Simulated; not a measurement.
Input:

Input:
```yaml
crystal:
  periodic: [false, false, false]
  atoms:
    - {symbol: Sn, position_ang: [-0.00000000, -0.00000000, -0.25264832]}
    - {symbol: O, position_ang: [0.00000000, 0.00000000, 1.57905201]}
basis:
  gaussian:
    orbitals: def2-TZVP
hamiltonian:
  xc: {name: PBE0}
relax: {f_tol: 0.003, max_steps: 100}
```

**Question.** What final total energy does it print?

**Answer.** -289.47343 Eh (PBE0/def2-TZVP). The basis has 81 functions.
